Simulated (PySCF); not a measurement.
HCl2Si, charge +1, singlet, geometry from GFN2-xTB (a state made from the parent by changing its charge); B97M-V/def2-SVP (PySCF).

Input for PySCF:
```python
from pyscf import gto, scf, dft

mol = gto.Mole()
mol.atom = '''
    Cl   -1.709449   -0.323751    0.003401
    Si   -0.006771    0.592767    0.008574
    Cl    1.716406   -0.284431   -0.009539
    H    -0.023478    2.040367   -0.015683
'''
mol.basis = 'def2-svp'
mol.charge = 1
mol.spin = 0
mol.verbose = 4
mol.build()

mf = dft.RKS(mol)
mf.xc = 'b97m_v'
mf.kernel()
```

The log (banner, timings and long lists left out):

```
PySCF version 2.14.0

[INPUT] verbose = 4
[INPUT] num. atoms = 4
[INPUT] num. electrons = 48
[INPUT] charge = 1
[INPUT] spin (= nelec alpha-beta = 2S) = 0
[INPUT] symmetry False subgroup None
[INPUT] Mole.unit = angstrom
[INPUT] Symbol           X                Y                Z      unit          X                Y                Z       unit  Magmom
[INPUT]  1 Cl    -1.709449000000  -0.323751000000   0.003401000000 AA   -3.230390433912  -0.611800722554   0.006426958550 Bohr   0.0
[INPUT]  2 Si    -0.006771000000   0.592767000000   0.008574000000 AA   -0.012795335589   1.120167285680   0.016202511792 Bohr   0.0
[INPUT]  3 Cl     1.716406000000  -0.284431000000  -0.009539000000 AA    3.243537258560  -0.537496691336  -0.018026097502 Bohr   0.0
[INPUT]  4 H     -0.023478000000   2.040367000000  -0.015683000000 AA   -0.044366989953   3.855734823600  -0.029636574812 Bohr   0.0

nuclear repulsion = 186.213402185171
number of shells = 27
number of NR pGTOs = 115
number of NR cGTOs = 59
basis = def2-svp
ecp = {}

******** <class 'pyscf.dft.rks.RKS'> ********
method = RKS
initial guess = minao
damping factor = 0
level_shift factor = 0
DIIS = <class 'pyscf.scf.diis.CDIIS'>
diis_start_cycle = 1
diis_space = 8
diis_damp = 0
SCF conv_tol = 1e-09
SCF conv_tol_grad = None
SCF max_cycles = 50
direct_scf = True
direct_scf_tol = 1e-13
XC library pyscf.dft.libxc version 7.1.2
    S. Lehtola, C. Steigemann, M. J. T. Oliveira, and M. A. L. Marques,  SoftwareX 7, 1–5 (2018)
XC functionals = b97m_v
    N. Mardirossian and M. Head-Gordon,  J. Chem. Phys. 142, 074111 (2015)
radial grids:
    Treutler-Ahlrichs [JCP 102, 346 (1995); DOI:10.1063/1.469408] (M4) radial grids

becke partition: Becke, JCP 88, 2547 (1988); DOI:10.1063/1.454033
pruning grids: <function nwchem_prune>
grids dens level: 3
symmetrized grids: False
atomic radii adjust function: <function treutler_atomic_radii_adjust>
** Following is NLC and NLC Grids **
NLC functional = b97m_v
radial grids:
    Treutler-Ahlrichs [JCP 102, 346 (1995); DOI:10.1063/1.469408] (M4) radial grids

becke partition: Becke, JCP 88, 2547 (1988); DOI:10.1063/1.454033
pruning grids: <function nwchem_prune>
grids dens level: 3
symmetrized grids: False
atomic radii adjust function: <function treutler_atomic_radii_adjust>
small_rho_cutoff = 0
Set gradient conv threshold to 3.16228e-05
Initial guess from minao.
tot grids = 66752
tot grids = 66752
init E= -1210.18535937101
  HOMO = -0.367942644290903  LUMO = -0.11984956390691  gap/eV = 6.75096
cycle= 1 E= -1209.50718998338  delta_E= 0.678  |g|= 0.356  |ddm|= 2.18
  HOMO = -0.550547326302974  LUMO = -0.396665284493482  gap/eV = 4.18734
cycle= 2 E= -1209.42261232813  delta_E= 0.0846  |g|= 0.638  |ddm|= 1.27
  HOMO = -0.566796358212537  LUMO = -0.358292372602378  gap/eV = 5.67368
cycle= 3 E= -1209.55275696705  delta_E= -0.13  |g|= 0.0364  |ddm|= 0.79
  HOMO = -0.558132488001448  LUMO = -0.352051330997789  gap/eV = 5.60775
cycle= 4 E= -1209.5531809505  delta_E= -0.000424  |g|= 0.0103  |ddm|= 0.079
  HOMO = -0.559727396558533  LUMO = -0.352188931448404  gap/eV = 5.64741
cycle= 5 E= -1209.55322129656  delta_E= -4.03e-05  |g|= 0.00217  |ddm|= 0.0189
  HOMO = -0.559491582843616  LUMO = -0.352148697549217  gap/eV = 5.64209
cycle= 6 E= -1209.55322267217  delta_E= -1.38e-06  |g|= 0.000326  |ddm|= 0.00231
  HOMO = -0.559501217901764  LUMO = -0.35217555317503  gap/eV = 5.64162
cycle= 7 E= -1209.55322270873  delta_E= -3.66e-08  |g|= 5.84e-05  |ddm|= 0.000496
  HOMO = -0.559505010205198  LUMO = -0.352177931529027  gap/eV = 5.64166
cycle= 8 E= -1209.55322270986  delta_E= -1.13e-09  |g|= 1.04e-05  |ddm|= 7.63e-05
  HOMO = -0.559504411987168  LUMO = -0.352177269153762  gap/eV = 5.64166
cycle= 9 E= -1209.5532227099  delta_E= -4.07e-11  |g|= 6.71e-07  |ddm|= 1.41e-05
  HOMO = -0.559504494900006  LUMO = -0.352177473255915  gap/eV = 5.64166
Extra cycle  E= -1209.5532227099  delta_E= -3.18e-12  |g|= 7.58e-07  |ddm|= 1.74e-06
converged SCF energy = -1209.5532227099
```
